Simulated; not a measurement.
Calculated with an electronic-structure code (gas phase, PBE0-D4/def2-TZVP geometries, no zero-point term in ΔE). CBS: MP2 limit from def2 TZ/QZ plus the TZ coupled-cluster correction, frozen cores. This one scheme is used for every species. Functionals use def2-TZVPP. HSE06 is defined as in plane-wave codes. Elements past krypton have def2 core potentials. For Cd outer-core shells are correlated without core-valence functions, which leaves a few kJ/mol of doubt a bond. One conformer a species, not always the lowest.

Reaction (ligand exchange at a Cd–N bond): `C[N](C)[Cd][OH]` + H–F → `[OH][Cd][F]` + dimethylamine

Question: Is it downhill or uphill in electronic energy at CCSD(T)/CBS, and by how much? (An estimate is asked.)

Answer: The calculation gave: Downhill: ΔE = -52.8 kJ/mol.

Question: What do these levels give: PBE-D4, r2SCAN0-D4, HSE06-D4, BHLYP-D4, BLYP, r2SCAN? (An estimate is asked.)

Answer: Computed: PBE-D4 -53.1, r2SCAN0-D4 -59.4, HSE06-D4 -54.6, BHLYP-D4 -64.6, BLYP -70.0, r2SCAN -61.5 kJ/mol.

Largest T1 diagnostic among the species: 0.017.

In def2-TZVPP, CCSD(T) changes the Hartree–Fock value by +45.1 kJ/mol (the triples alone add +6.8 kJ/mol) and MP2 changes it by +57.7 kJ/mol. At CCSD(T), def2-SVP lies +3.3 kJ/mol from the extrapolated value and def2-TZVPP +7.2 kJ/mol.

Wall times of runs on species here (2 to 12 atoms): BHLYP-D4/def2-TZVPP single point (4 runs), 0.2 to 3.3 s each; PBE0-D4/def2-TZVP vibrational analysis (4 runs), 1.2 s to 2.7 min each. They ran on 2 to 4 threads of Arm Neoverse V2 (where recorded). Some hosts were shared with other jobs. The program was a development build.
